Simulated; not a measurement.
Program: an electronic-structure code. Geometries: PBE0-D4/def2-TZVP. ΔE: electronic, gas phase. CCSD(T)/CBS adds triple-zeta CCSD(T) − MP2 to the extrapolated MP2 energy (def2 sets, frozen cores). This one scheme is used for every species. One conformer a species, not always the lowest.

Consider the formal exchange of groups at the Si–F bond: `B[SiH2][SiH](N)F` + CH₄ → `B[SiH2][SiH](C)N` + H–F.

```json
{"level": "CCSD/def2-TZVPP", "ΔE (kJ/mol)": "158.3"}
{"level": "MP2/CBS(def2)", "ΔE (kJ/mol)": "153.9"}
```

What does CCSD(T)/CBS give? (Best estimate.)

The program gave: +154.6 kJ/mol. The listed levels differ from it by 3.7, -0.7 kJ/mol.

Largest T1 diagnostic among the species: 0.014.

In def2-TZVPP, CCSD(T) changes the Hartree–Fock value by −27.0 kJ/mol (the triples alone add −3.5 kJ/mol) and MP2 changes it by −27.7 kJ/mol. The D4 term adds −7.6 kJ/mol with B3LYP and −4.5 kJ/mol with PBE0; it sums over pairs of atoms, weighted by their polarisabilities, and B3LYP, whose exchange is more repulsive, gets the larger term.

B3LYP here is the variant with VWN-RPA as its local correlation; programs differ in this.

CCSD(T)/CBS has its own doubt, a few kJ/mol and more with outer-core shells, so smaller differences from it don't rank the levels.

Wall times of runs on species here (2 to 15 atoms): PBE0-D4/def2-TZVPP single point (4 runs), 0.15 to 5.5 s each; CCSD(T)/def2-TZVPP single point (4 runs), 0.25 s to 4.3 min each. They ran on 2 to 4 threads of AMD EPYC 9R45 or Intel Xeon Platinum 8488C (where recorded). Some hosts were shared, so the times are rough. The program was a development build.
